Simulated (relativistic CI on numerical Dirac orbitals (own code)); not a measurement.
## Electric-dipole transitions in Th¹⁹⁺

Calculated at this level of theory: Dirac-Coulomb-Breit CI, KLI orbitals optimised for each configuration, model QED, unscaled Slater integrals (own radial code, finite nucleus).

CI space (outside the closed core [Kr] 4d10): 4f14 5s2 5p6 5d3, 4f14 5s2 5p6 5d2 5f, 4f14 5s2 5p5 5d4, 4f14 5s2 5p6 5d2 6s, 4f14 5s2 5p6 5d2 5g, 4f14 5s 5p6 5d4, 4f14 5s2 5p6 5d2 6p, 4f14 5s2 5p5 5d3 5f, 4f14 5s2 5p6 5d 5f 6s, 4f14 5s2 5p6 5d 6s 6p, 4f14 5s2 5p6 5d2 6d, 4f14 5s2 5p5 5d3 5g, 4f14 5s 5p6 5d3 5f, 4f14 5s2 5p5 5d3 6s, 4f14 5s2 5p6 5d2 7s, 4f14 5s2 5p6 5d2 6f, 4f14 5s2 5p6 5d 5f 5g, 4f14 5s2 5p6 5d2 7p, 4f14 5s 5p6 5d3 5g, 4f14 5s2 5p6 5d 5g 6p, 4f14 5s2 5p6 5d2 7d, 4f13 5s2 5p6 5d4, 4f14 5s2 5p6 5d2 8s, 4f14 5s2 5p6 5d 5f2, 4f14 5s2 5p6 5f3, 4f14 5s2 5p6 5f2 6s, 4f14 5s2 5p6 5f2 5g, 4f14 5s2 5p6 5f2 6p, 4f14 5s2 5p6 5d 6s2, 4f14 5s2 5p6 5f 6s2, 4f14 5s2 5p6 5g 6s2, 4f14 5s2 5p6 6s2 6p, 4f14 5s2 5p6 5d 5g2, 4f14 5s2 5p6 5f 5g2, 4f14 5s2 5p6 5g2 6s, 4f14 5s2 5p6 5g3, 4f14 5s2 5p6 5g2 6p, 4f14 5s2 5p6 5d 5f 6p, 4f14 5s2 5p6 5f 6s 6p, 4f14 5s2 5p6 5f 5g 6p, 4f14 5s2 5p6 5f 6p2, 4f14 5p6 5d5, 4f14 5p5 5d6, 4f14 5s2 5p6 5d 6p2, 4f14 5s2 5p6 6s 6p2, 4f14 5s2 5p6 5g 6p2, 4f14 5s2 5p6 6p3, 4f14 5s2 5p6 5d 5g 6s, 4f14 5s2 5p6 5f 5g 6s, 4f14 5s2 5p6 5g 6s 6p. Double excitations out of closed p, d and f shells are left out; levels of such configurations are missing from the list, as are those of other unlisted configurations, and high levels can miss mixing partners. These lack a partner that the ground configuration has and come out too high: 4f14 5s2 5p5 5d3 5f, 4f14 5s2 5p6 5d2 6d, 4f14 5s2 5p5 5d3 5g, 4f14 5s 5p6 5d3 5f, 4f14 5s2 5p5 5d3 6s.

```tsv
λ vac (Å)	Lower	Upper	A (s⁻¹)	E lower (cm⁻¹)	E upper (cm⁻¹)
75.559	4f14 5s2 5p6 5d3 2G_9/2 [5]	4f14 5s2 5p5 5d4 4D°_7/2 [300]	9.72e+11	73656	1397117
75.719	4f14 5s2 5p6 5d3 4F_9/2 [9]	4f14 5s2 5p5 5d4 2H°_11/2 [321]	6.36e+11	133752	1454425
75.896	4f14 5s2 5p6 5d3 4F_9/2 [9]	4f14 5s2 5p5 5d4 4D°_7/2 [319]	9.55e+11	133752	1451344
76.698	4f14 5s2 5p6 5d3 2F_7/2 [15]	4f14 5s2 5p5 5d4 2F°_7/2 [325]	1.51e+12	166391	1470211
76.709	4f14 5s2 5p6 5d3 2H_11/2 [12]	4f14 5s2 5p5 5d4 2H°_11/2 [321]	1.96e+12	150801	1454425
76.712	4f14 5s2 5p6 5d3 2H_11/2 [12]	4f14 5s2 5p5 5d4 2G°_9/2 [320]	1.14e+12	150801	1454386
76.960	4f14 5s2 5p6 5d3 2D_5/2 [13]	4f14 5s2 5p5 5d4 4D°_7/2 [319]	1.23e+12	151960	1451344
77.040	4f14 5s2 5p6 5d3 4F_3/2 [1]	4f14 5s2 5p5 5d4 4D°_1/2 [255]	2.02e+12	0	1298025
77.066	4f14 5s2 5p6 5d3 4P_5/2 [7]	4f14 5s2 5p5 5d4 4D°_5/2 [305]	8.64e+11	109424	1407020
77.490	4f14 5s2 5p6 5d3 2G_9/2 [17]	4f14 5s2 5p5 5d4 2F°_7/2 [333]	1.60e+12	204883	1495371
77.573	4f14 5s2 5p6 5d3 2G_9/2 [17]	4f14 5s2 5p5 5d4 2G°_9/2 [332]	1.50e+12	204883	1493993
77.707	4f14 5s2 5p6 5d3 2D_5/2 [19]	4f14 5s2 5p5 5d4 2D°_5/2 [339]	1.71e+12	249870	1536752
77.809	4f14 5s2 5p6 5d3 2G_9/2 [17]	4f14 5s2 5p5 5d4 2H°_11/2 [330]	1.98e+12	204883	1490089
77.957	4f14 5s2 5p6 5d3 2D_5/2 [19]	4f14 5s2 5p5 5d4 2F°_7/2 [338]	1.83e+12	249870	1532620
77.997	4f14 5s2 5p6 5d3 2D_3/2 [18]	4f14 5s2 5p5 5d4 2F°_5/2 [336]	1.66e+12	231349	1513453
79.662	4f14 5s2 5p6 5d3 2G_9/2 [5]	4f14 5s2 5p5 5d4 2G°_9/2 [272]	1.47e+12	73656	1328965
80.082	4f14 5s2 5p6 5d3 2G_7/2 [4]	4f14 5s2 5p5 5d4 4F°_7/2 [265]	7.50e+11	71553	1320276
82.314	4f14 5s2 5p6 5d3 4F_7/2 [8]	4f14 5s2 5p5 5d4 4H°_7/2 [275]	6.46e+11	126871	1341738
82.325	4f14 5s2 5p6 5d3 4F_9/2 [9]	4f14 5s2 5p5 5d4 4I°_11/2 [281]	8.68e+11	133752	1348444
82.684	4f14 5s2 5p6 5d3 4F_9/2 [9]	4f14 5s2 5p5 5d4 4G°_9/2 [279]	6.75e+11	133752	1343181
82.819	4f14 5s2 5p6 5d3 2H_11/2 [12]	4f14 5s2 5p5 5d4 2I°_13/2 [284]	1.08e+12	150801	1358258
83.260	4f14 5s2 5p6 5d3 2D_5/2 [14]	4f14 5s2 5p5 5d4 2G°_7/2 [286]	8.13e+11	162870	1363927
89.182	4f14 5s2 5p6 5d3 2G_9/2 [5]	4f14 5s2 5p6 5d2 5f 2H°_11/2 [226]	3.09e+11	73656	1194956
89.608	4f14 5s2 5p6 5d3 4F_3/2 [1]	4f14 5s2 5p6 5d2 5f 2F°_5/2 [193]	9.55e+11	0	1115970
89.675	4f14 5s2 5p6 5d3 4F_5/2 [2]	4f14 5s2 5p6 5d2 5f 4G°_7/2 [214]	9.23e+11	54681	1169814
90.083	4f14 5s2 5p6 5d3 4F_5/2 [2]	4f14 5s2 5p6 5d2 5f 4G°_5/2 [212]	9.60e+11	54681	1164763
90.199	4f14 5s2 5p6 5d3 4F_3/2 [1]	4f14 5s2 5p6 5d2 5f 4G°_5/2 [188]	1.15e+12	0	1108655
90.425	4f14 5s2 5p6 5d3 4F_5/2 [2]	4f14 5s2 5p6 5d2 5f 2F°_7/2 [209]	3.92e+11	54681	1160566
90.475	4f14 5s2 5p6 5d3 4F_5/2 [2]	4f14 5s2 5p6 5d2 6p 2D°_5/2 [208]	4.63e+11	54681	1159959
90.496	4f14 5s2 5p6 5d3 2G_7/2 [4]	4f14 5s2 5p6 5d2 5f 4G°_9/2 [220]	1.46e+12	71553	1176570
90.515	4f14 5s2 5p6 5d3 4P_3/2 [3]	4f14 5s2 5p6 5d2 5f 4D°_3/2 [216]	1.17e+12	66281	1171072
90.532	4f14 5s2 5p6 5d3 4F_3/2 [1]	4f14 5s2 5p6 5d2 5f 4F°_3/2 [184]	1.58e+12	0	1104581
90.719	4f14 5s2 5p6 5d3 2G_9/2 [5]	4f14 5s2 5p6 5d2 5f 2H°_11/2 [218]	1.89e+12	73656	1175963
91.035	4f14 5s2 5p6 5d3 4P_3/2 [3]	4f14 5s2 5p6 5d2 5f 4G°_5/2 [212]	7.49e+11	66281	1164763
91.053	4f14 5s2 5p6 5d3 2G_7/2 [4]	4f14 5s2 5p6 5d2 5f 4G°_7/2 [214]	7.75e+11	71553	1169814
91.587	4f14 5s2 5p6 5d3 4P_5/2 [7]	4f14 5s2 5p6 5d2 5f 2F°_7/2 [231]	6.09e+11	109424	1201278
93.081	4f14 5s2 5p6 5d3 4P_5/2 [7]	4f14 5s2 5p6 5d2 5f 4D°_5/2 [221]	7.72e+11	109424	1183754
93.319	4f14 5s2 5p6 5d3 4F_7/2 [8]	4f14 5s2 5p6 5d2 5f 2H°_9/2 [229]	6.40e+11	126871	1198469
93.922	4f14 5s2 5p6 5d3 4F_9/2 [9]	4f14 5s2 5p6 5d2 5f 2H°_9/2 [229]	4.26e+11	133752	1198469
94.128	4f14 5s2 5p6 5d3 2H_11/2 [12]	4f14 5s2 5p6 5d2 5f 2I°_13/2 [237]	1.21e+12	150801	1213178
94.233	4f14 5s2 5p6 5d3 4F_9/2 [9]	4f14 5s2 5p6 5d2 5f 2H°_11/2 [226]	5.09e+11	133752	1194956
95.183	4f14 5s2 5p6 5d3 2F_7/2 [15]	4f14 5s2 5p6 5d2 5f 2G°_9/2 [240]	8.44e+11	166391	1217001
95.421	4f14 5s2 5p6 5d3 2D_5/2 [14]	4f14 5s2 5p6 5d2 5f 2F°_7/2 [235]	6.07e+11	162870	1210856
99.254	4f14 5s2 5p6 5d3 2G_9/2 [17]	4f14 5s2 5p6 5d2 5f 2I°_11/2 [236]	4.74e+11	204883	1212403
101.62	4f14 5s2 5p6 5d3 2G_9/2 [17]	4f14 5s2 5p6 5d2 5f 2G°_9/2 [224]	5.32e+11	204883	1188975
```

Terms are leading LS components. Brackets give the number of a level in order of energy, since labels repeat. The list gives strong lines, with weight on those to low levels, without lines whose two gauges differ by over a factor of 2.5, among the lowest 400 of 6819 levels, so that lines to higher ones, which can be the strongest, are missing. Levels whose partners in the same complex of configurations lie outside the list can be far off, and so can their lines. Rates are taken at the computed energies, electric ones in the length gauge.

At this charge energies of transitions that change n are usually good to better than 1 %, and those within a shell (Δn = 0) to a few per cent. Terms inside the open d or f shell come out 10 to 20 % too wide with unscaled integrals.

LS names give the leading component of a level, which can be under half, so a name can repeat, a term be missing and a line seem to break the LS rules.

Time and hardware: the run behind this needed 11 s of wall time on one thread of Arm Neoverse V1. The host was shared with other jobs.
